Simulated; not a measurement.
## Energy profile

The step: SiF₄ ([F][Si]([F])([F])[F]) + CH₄ → CH₃F₃Si ([CH3][Si]([F])([F])[F]) + HF; bonds formed: Si1–C7, F2–H6; bonds broken: Si1–F2, H6–C7 (atoms numbered as in the saddle structure below).

```tsv
atom	x (Å)	y (Å)	z (Å)
Si1	-0.4940	0.3700	-0.7425
F2	1.2775	0.8677	-0.8662
F3	-0.3597	-0.3318	-2.1499
F4	-1.9077	-0.2498	-0.3037
F5	-0.8842	1.8984	-0.6893
H6	1.0729	0.1847	0.1041
C7	0.3023	-0.5274	0.9140
H8	-0.3341	-0.0790	1.6749
H9	1.3134	-0.5765	1.3516
H10	0.0134	-1.5563	0.7069
```

Electronic energies by CCSD(T) at an estimated basis limit (MP2 extrapolated from triple and quadruple zeta, plus CCSD(T) − MP2 in triple zeta), on PBE0-D4/def2-TZVP structures; CH$_{4}$F$_{4}$Si, singlet; no counterpoise correction. Program: an electronic-structure code. Basis: def2-TZVPP and def2-QZVPP. Cores are frozen in the correlated methods. Extrapolation: Hartree–Fock as exp(−7.88 √X), correlation as X^−2.97.

Give the profile in kcal/mol, counted from the separated reactants. (Judge from chemistry; the value comes from the calculation.)

By the calculation:
```json
{"point": "separated: SiF$_{4}$ (linked as [F][Si]([F])([F])[F]; Si1, F2, F3, F4, F5; singlet) + CH$_{4}$ (H6, C7, H8, H9, H10; singlet)", "kcal/mol": "0.00"}
{"point": "start structure", "kcal/mol": "-0.63"}
{"point": "saddle", "kcal/mol": "70.57"}
{"point": "end structure", "kcal/mol": "27.64"}
{"point": "separated: CH$_{3}$F$_{3}$Si (linked as [CH3][Si]([F])([F])[F]; Si1, F3, F4, F5, C7, H8, H9, H10; singlet) + HF (F2, H6; singlet)", "kcal/mol": "31.67"}
```

No T1 diagnostic of these runs exceeds 0.012.

For scale, one of the runs: CCSD(T)/def2-TZVPP, 253 basis functions, launched by `dft run in.yaml --threads 8 --pin off --events-out ev --progress --plain --max-ram 19148MiB`. The run took 3.4 min on 8 CPU threads of an Intel Xeon (shared host), with 6.2 GiB of host memory at its peak.
